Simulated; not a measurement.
**Nudged elastic band run: BF₂H₃O**

input.yaml

```yaml
crystal:
  periodic: [false, false, false]
  atoms:
    - { symbol: B, position_ang: [0.052644, 0.05124, 0.088323] }
    - { symbol: H, position_ang: [0.052066, 0.612471, 1.178193] }
    - { symbol: F, position_ang: [1.13808, 0.183886, -0.707898] }
    - { symbol: F, position_ang: [-1.145499, -0.040544, -0.574498] }
    - { symbol: O, position_ang: [0.196007, -1.675753, 0.63717] }
    - { symbol: H, position_ang: [-0.459829, -2.129555, 0.065559] }
    - { symbol: H, position_ang: [-0.199068, -1.689246, 1.532352] }
basis:
  gaussian: { orbitals: def2-SVP }
hamiltonian:
  xc: pbe
neb:
  order_check: false
  images: 7
  f_tol: 0.05
  max_iterations: 60
  final_atoms:
    - { symbol: B, position_ang: [0.1178771, -0.43383346, -0.85571775] }
    - { symbol: H, position_ang: [-0.2693008, -0.41365921, 3.06793654] }
    - { symbol: F, position_ang: [1.20113043, 0.22603287, -1.25257933] }
    - { symbol: F, position_ang: [-1.07841444, -0.01796503, -1.29112644] }
    - { symbol: O, position_ang: [0.25652395, -1.50232508, -0.02979629] }
    - { symbol: H, position_ang: [-0.60100699, -1.90642111, 0.19377893] }
    - { symbol: H, position_ang: [0.00759175, -0.63932998, 2.38670535] }
  initial_path:
    images:
      - { positions_ang: [[0.052644, 0.05124, 0.088323], [0.052066, 0.612471, 1.178193], [1.13808, 0.183886, -0.707898], [-1.145499, -0.040544, -0.574498], [0.196007, -1.675753, 0.63717], [-0.459829, -2.129555, 0.065559], [-0.199068, -1.689246, 1.532352]] }
      - { positions_ang: [[0.03545259, 0.03863408, 0.06611229], [0.03365239, 0.45992829, 1.26851219], [1.13579391, 0.14531346, -0.6950453], [-1.14824752, -0.03771676, -0.59700939], [0.17079345, -1.6611864, 0.61303703], [-0.45335524, -2.15130365, 0.02995249], [-0.13968859, -1.48117002, 1.53364169]] }
      - { positions_ang: [[0.01826119, 0.02602816, 0.04390158], [0.01523879, 0.30738558, 1.35883137], [1.13350783, 0.10674092, -0.6821926], [-1.15099604, -0.03488952, -0.61952077], [0.14557989, -1.64661981, 0.58890406], [-0.44688148, -2.17305229, -0.00565402], [-0.08030918, -1.27309405, 1.53493138]] }
      - { positions_ang: [[0.00106978, 0.01342225, 0.02169087], [-0.00317482, 0.15484287, 1.44915056], [1.13122174, 0.06816838, -0.6693399], [-1.15374455, -0.03206228, -0.64203216], [0.12036634, -1.63205321, 0.56477109], [-0.44040772, -2.19480094, -0.04126053], [-0.02092976, -1.06501807, 1.53622107]] }
      - { positions_ang: [[-0.01612163, 0.00081633, -0.00051984], [-0.02158843, 0.00230016, 1.53946974], [1.12893565, 0.02959584, -0.6564872], [-1.15649307, -0.02923504, -0.66454355], [0.09515279, -1.61748661, 0.54063811], [-0.43393396, -2.21654959, -0.07686704], [0.03844965, -0.85694209, 1.53751076]] }
      - { positions_ang: [[0.01737806, -0.10784612, -0.21431932], [-0.08351652, -0.10168968, 1.92158644], [1.14698435, 0.0787051, -0.80551023], [-1.13697341, -0.02641754, -0.82118927], [0.13549558, -1.58869623, 0.39802951], [-0.47570222, -2.13901747, -0.00920555], [0.03073517, -0.80253906, 1.74980941]] }
      - { positions_ang: [[0.05087774, -0.21650857, -0.42811879], [-0.14544461, -0.20567953, 2.30370314], [1.16503304, 0.12781436, -0.95453326], [-1.11745375, -0.02360004, -0.977835], [0.17583837, -1.55990585, 0.25542091], [-0.51747048, -2.06148535, 0.05845594], [0.0230207, -0.74813603, 1.96210805]] }
      - { positions_ang: [[0.08437742, -0.32517101, -0.64191827], [-0.20737271, -0.30966937, 2.68581984], [1.18308173, 0.17692361, -1.1035563], [-1.0979341, -0.02078253, -1.13448072], [0.21618116, -1.53111546, 0.11281231], [-0.55923873, -1.98395323, 0.12611744], [0.01530622, -0.69373301, 2.1744067]] }
      - { positions_ang: [[0.1178771, -0.43383346, -0.85571775], [-0.2693008, -0.41365921, 3.06793654], [1.20113043, 0.22603287, -1.25257933], [-1.07841444, -0.01796503, -1.29112644], [0.25652395, -1.50232508, -0.02979629], [-0.60100699, -1.90642111, 0.19377893], [0.00759175, -0.63932998, 2.38670535]] }
```

Launched with:

```bash
$ dft run input.yaml --threads 1 --pin off --max-ram 2048MiB --backend cpu --events-out ev --progress --plain --runs-dir out
```

Output, in part (warnings, iteration lines, the closing report on the highest movable image, with atoms numbered from 0):

```
NEB end point (image 0): max|allowed force component| = 3.575e-3 eV/Å (the criterion of neb.relax_end_points is 1.000e-2)
NEB end point (image 8): max|allowed force component| = 1.487e-2 eV/Å (the criterion of neb.relax_end_points is 1.000e-2)
NEB iter   1: max|band force component| = 7.369e0 eV/Å  barrier→ = 2.6368 eV  barrier← = 3.4348 eV  Δτ_max = 0.1898 Å  (222 SCF iters)
NEB iter   2: max|band force component| = 4.848e0 eV/Å  barrier→ = 1.3928 eV  barrier← = 2.1907 eV  Δτ_max = 0.1974 Å  (216 SCF iters)
NEB iter   3: max|band force component| = 2.225e0 eV/Å  barrier→ = 1.2711 eV  barrier← = 2.0691 eV  Δτ_max = 0.2000 Å  (208 SCF iters)
NEB iter   4: max|band force component| = 8.136e0 eV/Å  barrier→ = 1.6496 eV  barrier← = 2.4476 eV  Δτ_max = 0.0993 Å  (202 SCF iters)
NEB iter   5: max|band force component| = 3.390e0 eV/Å  barrier→ = 1.0730 eV  barrier← = 1.8710 eV  Δτ_max = 0.1440 Å  (200 SCF iters)
NEB iter   6: max|band force component| = 1.490e0 eV/Å  barrier→ = 0.9808 eV  barrier← = 1.7787 eV  Δτ_max = 0.2000 Å  (195 SCF iters)
NEB iter   7: max|band force component| = 4.025e0 eV/Å  barrier→ = 0.9218 eV  barrier← = 1.7198 eV  Δτ_max = 0.1009 Å  (194 SCF iters)
NEB iter   8: max|band force component| = 9.238e-1 eV/Å  barrier→ = 0.8933 eV  barrier← = 1.6913 eV  Δτ_max = 0.1637 Å  (188 SCF iters)
NEB iter   9: max|band force component| = 1.878e0 eV/Å  barrier→ = 0.8746 eV  barrier← = 1.6725 eV  Δτ_max = 0.0839 Å  (193 SCF iters)
NEB iter  10: max|band force component| = 1.640e0 eV/Å  barrier→ = 0.8475 eV  barrier← = 1.6455 eV  Δτ_max = 0.0818 Å  (181 SCF iters)
NEB iter  11: max|band force component| = 6.200e-1 eV/Å  barrier→ = 0.8164 eV  barrier← = 1.6143 eV  CI = image 2  Δτ_max = 0.0799 Å  (189 SCF iters)
NEB iter  12: max|band force component| = 5.923e-1 eV/Å  barrier→ = 0.8443 eV  barrier← = 1.6423 eV  CI = image 2  Δτ_max = 0.0301 Å  (177 SCF iters)
NEB iter  13: max|band force component| = 1.637e-1 eV/Å  barrier→ = 0.8423 eV  barrier← = 1.6403 eV  CI = image 2  Δτ_max = 0.0289 Å  (180 SCF iters)
NEB iter  14: max|band force component| = 1.076e-1 eV/Å  barrier→ = 0.8419 eV  barrier← = 1.6398 eV  CI = image 2  Δτ_max = 0.0139 Å  (185 SCF iters)
NEB iter  15: max|band force component| = 3.010e-2 eV/Å  barrier→ = 0.8418 eV  barrier← = 1.6398 eV  CI = image 2  Δτ_max = 0.0000 Å  (356 SCF iters)
Total energy: -8193.45451265 eV, -301.1038996171 hartree
Atom 0 at     0.044663    -0.248037     0.018418 Å, force    -0.020608     0.008362    -0.006315 eV/Å
Atom 1 at    -0.057957     0.156317     1.355691 Å, force    -0.000808    -0.000175     0.001333 eV/Å
Atom 2 at     1.157001     0.289381    -0.513036 Å, force     0.009118    -0.000483     0.000001 eV/Å
Atom 3 at    -1.144759    -0.027469    -0.597135 Å, force     0.011263    -0.000778     0.006102 eV/Å
Atom 4 at     0.227048    -1.746610     0.411188 Å, force    -0.009639     0.000252    -0.002459 eV/Å
Atom 5 at    -0.618485    -2.201786     0.215704 Å, force     0.007429    -0.006605     0.004749 eV/Å
Atom 6 at     0.026889    -0.909297     1.328371 Å, force     0.003244    -0.000573    -0.003411 eV/Å
Dipole moment:    -0.283309    -0.390074     0.337487 e Å
```

The run converged. A vibrational analysis at the climbing image gives one clearly imaginary mode, 1225i cm⁻¹: a first-order saddle point. The orbitals stay closed-shell, which can raise the energy where a bond breaks towards radicals; this wasn't checked here.

Final band (atoms are numbered from 1 in the order of the input):

```csv
image,path coordinate (Å),energy (kcal/mol),B1–H2 (Å),O5–H7 (Å),H2–H7 (Å)
0,0.00,0.0,1.23,0.98,2.34
1,0.59,3.4,1.24,0.99,1.74
2,1.18,19.4,1.40,1.26,1.07
3,1.72,-3.9,1.83,1.79,0.80
4,2.26,-15.7,2.32,2.29,0.77
5,2.80,-17.9,2.80,2.67,0.77
6,3.34,-18.2,3.26,2.66,0.77
7,3.88,-18.3,3.62,2.59,0.77
8,4.42,-18.4,3.94,2.58,0.77
```

Run time: 2.7 min on 1 thread of Arm Neoverse V1 (shared host), peak memory 0.12 GiB.
